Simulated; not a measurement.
The cluster ReC6⁻, relaxed as a singlet with RKS B3LYP-D4/def2-SVPD, starting from the GFN2-xTB geometry. Force threshold 0.02 eV/Å.

In the def2 sets Re takes a core potential; there is no spin–orbit coupling. The restricted singlet is unstable towards broken spin symmetry in Hartree–Fock (as tested in another run); at B3LYP-D4/def2-SVPD this wasn't settled. The structure comes from a short search, and lower isomers may exist.

Start:

```xyz
7

Re    0.420    2.211   -0.470
C    -1.143   -0.377   -0.157
C     0.145   -1.216    0.342
C     1.500    0.745    0.149
C    -1.017    0.908   -0.458
C    -1.160   -1.732    0.180
C     1.256   -0.538    0.415
```

| step | energy (eV) | largest force component (eV/Å) | SCF passes |
| --- | --- | --- | --- |
| 1 | -8340.7669 | 4.233 | 27 |
| 2 | -8341.1614 | 1.801 | 34 |
| 3 | -8341.2220 | 1.020 | 29 |
| 4 | -8341.2728 | 0.737 | 35 |
| 5 | -8341.3346 | 0.674 | 34 |
| 6 | -8341.4123 | 1.154 | 35 |
| 7 | -8341.4991 | 1.223 | 41 |
| 8 | -8341.5761 | 1.960 | 41 |
| 9 | -8341.6532 | 1.097 | 35 |
| 10 (rejected) | -8341.6427 | 1.271 | 35 |
| 11 | -8341.6904 | 0.170 | 35 |
| 12 | -8341.6938 | 0.073 | 29 |
| 13 (rejected) | -8341.6930 | 0.084 | 28 |
| 14 | -8341.6945 | 0.019 | 30 |

Force components are those of the run's own axes.

End:

```xyz
7

Re    0.289    1.889   -0.415
C    -1.307   -0.184   -0.241
C     0.386   -1.290    0.413
C     1.401    0.602    0.156
C    -1.392    1.106   -0.590
C    -0.925   -1.372    0.146
C     1.549   -0.751    0.530
```

Bonds lost: C2–C3 (atoms count from 1). Bonds formed: Re1–C2 (atoms count from 1).

No frequencies were taken in this run, so the end may be a saddle point.

Hardware: 4 threads of Arm Neoverse N1 on a shared host. Wall time 55 s.
